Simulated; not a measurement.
Someone proposes this structure and relaxes it. C3H10Si (intended: SMILES CC[SiH2]C), force-field geometry of the drawing.

```xyz
14

C      1.5693     0.5386    -0.6602
C      0.9766     0.2337     0.7094
Si    -0.5361    -0.8648     0.5662
C     -1.8995     0.0289    -0.3449
H      2.4772     1.1660    -0.5385
H      0.8385     1.0949    -1.2844
H      1.8559    -0.4024    -1.1765
H      1.7346    -0.2853     1.3328
H      0.6882     1.1811     1.2114
H     -0.1860    -2.0969    -0.1557
H     -1.0074    -1.2094     1.9154
H     -2.1311     0.9798     0.1774
H     -2.8059    -0.6100    -0.3693
H     -1.5744     0.2456    -1.3829
```
Charge 0, spin multiplicity 1.

Method: PBE0/def2-TZVP, restricted.

After 8 energy evaluations the energy has fallen by 7.85 kJ/mol and the intended bonds are there. The end point (C1): minimum.

Final geometry:
Distances (Å): C1–C2 1.526, C1–H5 1.093, C1–H6 1.093, C1–H7 1.093, C2–Si3 1.880, C2–H8 1.096, C2–H9 1.096, Si3–C4 1.874, Si3–H10 1.493, Si3–H11 1.492, C4–H12 1.093, C4–H13 1.093, C4–H14 1.093; angles (°): C2–C1–H5 111.7, C2–C1–H6 111.6, C2–C1–H7 111.4, H5–C1–H6 107.2, H5–C1–H7 107.4, H6–C1–H7 107.3, C1–C2–Si3 114.3, C1–C2–H8 110.2, C1–C2–H9 110.3, Si3–C2–H8 107.6, Si3–C2–H9 108.2, H8–C2–H9 105.8, C2–Si3–C4 112.3, C2–Si3–H10 109.1, C2–Si3–H11 109.2, C4–Si3–H10 109.2, C4–Si3–H11 109.4, H10–Si3–H11 107.6, Si3–C4–H12 111.0, Si3–C4–H13 110.7, Si3–C4–H14 111.3, H12–C4–H13 107.9, H12–C4–H14 108.1, H13–C4–H14 107.8.

Bonds are judged by distance (1.2 times the sum of covalent radii, 1.32 for bridging hydrogen, 1.5 where pieces are held stiffly; atoms across a flat four-ring of two O, N, S or halogen bridges, and doubly bridged s-block atoms, are not joined).

The first relaxation and Hessian took about 9 core-minutes (a rough figure).
